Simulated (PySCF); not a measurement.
## Nuclear repulsion and electron count by hand

System: CaF (SMILES [F][Ca]), doublet, at a GFN2-xTB geometry (such geometries of metal compounds can be far from the true shape) (the spin is typed, not shown lowest). Level: HF/cc-pVDZ run with PySCF. Sums are taken with unrounded values, so a last digit can differ.

Coordinates (Å):

```
atom        x        y         z
----  -------  -------  --------
Ca1   0.00000  0.00000  -0.57526
F2    0.00000  0.00000   1.27836
```

### Question
Work out the nuclear repulsion energy and the numbers of alpha and beta electrons.

### Answer
In atomic units each pair adds Z_i Z_j / r_ij, with r in bohr (1 bohr = 0.529177 Å).
| pair | r (Å) | r (bohr) | Z_i Z_j | term (Eh) |
|---|---|---|---|---|
| Ca1-F2 | 1.8536 | 3.5028 | 180 | 51.3869 |
The sum is 51.3869 Eh; PySCF gives 51.3869 Eh. The atomic numbers add up to 29, so at charge +0 there are 29 electrons; multiplicity 2 means 1 unpaired, so 15 alpha and 14 beta.
